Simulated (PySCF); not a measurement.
C2H4NO, doublet (typed; the unrestricted solution is spin-contaminated), at the geometry optimised at the base level.

PySCF was given this input:
```python
from pyscf import gto, scf
from pyscf.hessian import thermo

mol = gto.Mole()
mol.atom = '''
    O     0.262179    1.347971    0.291655
    C    -0.035529    0.080934    0.019220
    N     1.042046   -0.809782   -0.215189
    C    -1.376198   -0.375492   -0.037810
    H     0.884292   -1.786318   -0.427551
    H    -1.614977   -1.405449   -0.259375
    H    -2.186065    0.315823    0.143241
    H     1.995359   -0.472005   -0.171690
'''
mol.basis = 'sto-3g'
mol.charge = 0
mol.spin = 1
mol.verbose = 3
mol.build()

mf = scf.UHF(mol)
mf.kernel()
hess = mf.Hessian().kernel()
freq = thermo.harmonic_analysis(mf.mol, hess)
print('frequencies / cm-1', freq['freq_wavenumber'].round(1))
th = thermo.thermo(mf, freq['freq_au'], 298.15, 101325)
thermo.dump_thermo(mf.mol, th)
```

Question: What is the computed zero-point energy (HF/STO-3G, frequencies in PySCF)?

Answer: 41.0 kcal/mol, from the real modes only. One vibrational mode is imaginary and left out, so this geometry is not a minimum on the HF/STO-3G solution found, and the value is not the zero-point energy of a relaxed molecule.

Question: Give the Mulliken (on the basis functions themselves) charges in atom order at the level HF/STO-3G, frequencies.

Answer: O1 -0.16, C2 0.21, N3 -0.44, C4 -0.13, H5 0.19, H6 0.06, H7 0.07, H8 0.19

Question: Give the HOMO energy at the level HF/STO-3G, frequencies.

Answer: -7.24 eV

These values belong to the state on which the SCF converged, which isn't shown to be the lowest.
